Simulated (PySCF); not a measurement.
Constitutional and geometric isomers with formula CH3BN2. Isolated molecules, 0 K electronic values unless said otherwise. One relaxed conformer stands for each flexible species; it need not be the lowest. Strings in code marks are SMILES.

The vertical ionisation energy (Delta-SCF) from two functionals at the same geometries (r2SCAN-D4/def2-TZVP), both in PySCF: PBE-D3(BJ)/def2-TZVP and r2SCAN-D4/def2-TZVP. Delta-SCF ions had no search for a lower state. 

| species | PBE-D3(BJ)/def2-TZVP (eV) | r2SCAN-D4/def2-TZVP (eV) |
|---|---|---|
| `B(=N)/C=N\[H]` | 10.02 | 10.13 |
| `B=N/C=N\[H]` | 10.16 | 10.16 |
| `[H]/N=B/N=C` | 9.35 | 9.37 |
| `N=C=BN` | 7.36 | 7.30 |
| `C(#N)BN` | 11.27 | 11.29 |
| `BN=C=N` | 9.93 | 10.02 |

Over these rows, drawn at random from the members with no instability flagged (it was tested for open shells, ions and some series alone), PBE minus r2SCAN-D4: mean -0.03 eV, from -0.11 eV to +0.05 eV.
